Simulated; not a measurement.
All-electron atom: Br4+ in [Ar] 3d10 4s2 4p1 (the NIST ground configuration).

All-electron calculation, Dirac Kohn-Sham, exchange-only PBE, spin-unpolarised, spherical densities, finite nucleus; open shells are shared between the two j in proportion to 2j + 1; Fermi nuclear charge, rms radius 4.1629 fm. Program: a radial shooting solver on a logarithmic mesh with Libxc functionals.

Energy parts (eV):
| part | energy |
|---|---|
| total | -70771.097 |
| kinetic | 72614.163 |
| electron-nucleus | -169354.111 |
| Hartree | 28392.620 |
| exchange | -2423.768 |

Orbitals (lengths in bohr, moments of r in powers of bohr):
orbital,occ.,eigenvalue (eV),<r>,<1/r>,small-component weight
1s1/2,2,-13368.61,0.04275,35.66,1.61e-02
2s1/2,2,-1785.588,0.1893,7.956,3.18e-03
2p1/2,2,-1613.492,0.1627,7.924,3.18e-03
2p3/2,4,-1565.956,0.1666,7.664,3.10e-03
3s1/2,2,-290.3141,0.5509,2.608,7.68e-04
3p1/2,2,-230.4447,0.5562,2.491,7.17e-04
3p3/2,4,-223.5864,0.5666,2.429,6.96e-04
3d3/2,4,-119.6616,0.5835,2.172,5.78e-04
3d5/2,6,-118.5657,0.5875,2.156,5.72e-04
4s1/2,2,-66.2216,1.510,0.8852,1.44e-04
4p1/2,0.333333,-51.8304,1.687,0.7834,1.18e-04
4p3/2,0.666667,-51.0188,1.711,0.7704,1.15e-04
4d3/2,0,-30.7663,2.274,0.5703,7.07e-05
4d5/2,0,-30.6783,2.281,0.5684,7.04e-05
5s1/2,0,-27.3273,3.218,0.4156,4.90e-05

The highest occupied level is 4p3/2 at -51.019 eV. The density falls to 0.001 e/bohr^3 at r = 3.06 bohr. The electron density at the nucleus is 4.439e+04 e/bohr^3. Summed over all electrons, <r^2> = 15.90 bohr^2, which gives a Langevin (diamagnetic) susceptibility term of -12.6 x 10^-6 cm^3/mol.

The run behind this needed 0.1 s on one thread (processor not recorded).
